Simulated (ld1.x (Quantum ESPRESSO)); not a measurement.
## La (Z = 57): excitation energies, all-electron against PAW

La (Z = 57), PAW, made with ld1.x (Quantum ESPRESSO) 7.5 (LDA (PZ), scalar-relativistic). Core [Kr] 4d10, reference 4f0 5s2 5p6 5d1 6s1 6p0 (charge +1). Waves: 5s (bound): rcut 2.00, rcutus 2.20 bohr; 6s (bound): rcut 2.00, rcutus 2.20 bohr; 5p (bound): rcut 2.95, rcutus 3.70 bohr; 6p (bound, empty): rcut 2.95, rcutus 3.70 bohr; 5d (bound): rcut 2.40, rcutus 2.95 bohr; 5d channel at 2.25 Ry: rcut 2.40, rcutus 2.95 bohr; 4f (bound, empty): rcut 1.65, rcutus 1.85 bohr; 4f channel at -0.4 Ry: rcut 1.65, rcutus 1.85 bohr. Local part: all-electron potential smoothed inside 3.40 bohr (lloc = -2). Core correction: a·sin(br)/r model core, default radius (ld1.x builds one for every PAW set, though the input has nlcc=.false.). Augmentation charge: BESSEL, radius 1.85 bohr.

Energies are relative to the spin-unpolarised reference configuration 4f0 5s2 5p6 5d1 6s1 6p0; without spin polarisation the order of configurations can differ from experiment. Spin-polarised rows fill each open shell by Hund’s rule, majority spin first.

| valence configuration | charge | ΔE all-electron (eV) | error AE − PS (meV) |
| --- | --- | --- | --- |
| 4f0 5s2 5p6 5d1 6s2 6p0 | 0 | -6.163 | +1.0 |
| 4f0 5s2 5p6 5d1 6s0 6p0 | +2 | 11.152 | -1.5 |
| 4f0 5s2 5p6 5d0 6s0 6p0 | +3 | 30.253 | -8.0 |
| 4f0 5s2 5p6 5d2 6s1 6p0 | 0 | -5.335 | -1.0 |
| 4f0 5s2 5p6 5d1.5 6s1.5 6p0 | 0 | -5.801 | -0.1 |
| 4f0 5s2 5p6 5d0 6s2 6p1 | 0 | -3.783 | +2.2 |
| 4f1 5s2 5p6 5d1 6s0 6p0 | +1 | 0.914 | -408 |
| 4f0 5s2 5p6 5d1 6s1 6p0 (spin-polarised) | +1 | -0.426 | +0.2 |
| 4f0 5s2 5p6 5d1 6s2 6p0 (spin-polarised) | 0 | -6.260 | +1.0 |

Levels in the configuration 4f0 5s2 5p6 5d1 6s1 6p0 (spin-polarised):

```csv
level,all-electron (eV),pseudo (eV)
5s up,-45.079,-45.079
5p up,-28.515,-28.515
5d up,-9.008,-9.008
6s up,-8.952,-8.953
5s down,-44.733,-44.734
5p down,-28.047,-28.049
```

Run time: the run behind this took 3.3 s of wall time on one thread (processor not recorded).
